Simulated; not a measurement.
Consider the formal hydrolysis of the Si–Si bond: `C=C[SiH2][Si](O)(O)F` + H₂O → `O[Si](O)(O)F` + `C=C[SiH3]`.

Isolated molecules relaxed with PBE0-D4/def2-TZVP; ΔE leaves out vibrations. CCSD(T)/CBS adds triple-zeta CCSD(T) − MP2 to the extrapolated MP2 energy (def2 sets, frozen cores). This one scheme is used for every species. Each species was taken in one conformer, which may not be the lowest.

```csv
species,SCS-MP2/def2-TZVPP energy (Eh)
`C=C[SiH2][Si](O)(O)F`,-908.45142
H₂O,-76.32077
`O[Si](O)(O)F`,-616.18003
`C=C[SiH3]`,-368.64458
```

Task: Work out ΔE.

Result: ΔE = (-616.18003) + (-368.64458) − (-908.45142) − (-76.32077) = -0.05242 Eh = -137.6 kJ/mol. CCSD(T)/CBS gives -125.2 kJ/mol.

Largest T1 diagnostic among the species: 0.013.

From PBE to PBE0 (25 % exact exchange), in def2-TZVPP and without D4, ΔE moves by −11.0 kJ/mol. The D4 term adds +11.3 kJ/mol with B3LYP and +6.9 kJ/mol with PBE0; it sums over pairs of atoms, weighted by their polarisabilities, and B3LYP, whose exchange is more repulsive, gets the larger term.

B3LYP here is the variant with VWN-RPA as its local correlation; programs differ in this.

Wall-clock times of runs on species here: PBE0-D4/def2-TZVP vibrational analysis (3 runs), 0.8 s to 1.8 min each. They ran on 2 threads (processor not recorded). Development build of the program.
